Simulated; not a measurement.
Er2+, configuration [Kr] 4d10 4f13 5s1 5p6 (not the ground configuration).

All-electron calculation, Dirac Kohn-Sham, exchange-only B88, spin-unpolarised, spherical densities, point nucleus; open shells fill j = l - 1/2 first. Program: a radial shooting solver on a logarithmic mesh with Libxc functionals.

Energy parts (hartree):
total: -13094.5426
kinetic: 14459.3996
electron-nucleus: -32379.3605
Hartree: 5101.7780
exchange: -276.3599

Orbitals (lengths in bohr, moments of r in powers of bohr; <r^-3> diverges for s and p1/2; r(max) is where P^2 peaks):
orbital  occ.  eigenvalue (hartree)  <r^-3>   <1/r>   r(max)
1s1/2       2             -2106.759       -   77.59  0.01285
2s1/2       2             -354.0631       -   18.66  0.07340
2p1/2       2             -337.2541       -   18.63  0.05511
2p3/2       4             -303.5418   12190   16.15  0.06133
3s1/2       2             -79.60078       -   6.828   0.2074
3p1/2       2             -72.22865       -   6.743   0.1950
3p3/2       4             -65.14733    2659   6.111   0.2079
3d3/2       4             -52.54519   452.8   5.997   0.1642
3d5/2       6             -50.99713   395.8   5.842   0.1678
4s1/2       2             -16.00783       -   2.853   0.4744
4p1/2       2             -13.06452       -   2.743   0.4766
4p3/2       4             -11.47591   596.5   2.523   0.5044
4d3/2       4              -6.63614   86.71   2.299   0.5074
4d5/2       6              -6.34847   74.41   2.245   0.5164
4f5/2       6              -0.56336   10.45   1.625   0.5101
4f7/2       7              -0.52524   9.916   1.593   0.5158
5s1/2       1              -2.38872       -   1.059    1.118
5p1/2       2              -1.60035       -  0.9274    1.222
5p3/2       4              -1.40484   71.82  0.8509    1.310
5d3/2       0              -0.48096   3.877  0.5229    1.892
5d5/2       0              -0.46855   3.245  0.5085    1.945
6s1/2       0              -0.53113       -  0.3768    2.989

The highest occupied level is 4f7/2 at -14.293 eV. The configuration is held as typed, so some empty levels lie below it. The density falls to 0.001 e/bohr^3 at r = 3.44 bohr.

Cost: the run behind this needed 0.22 s on one thread (processor not recorded).
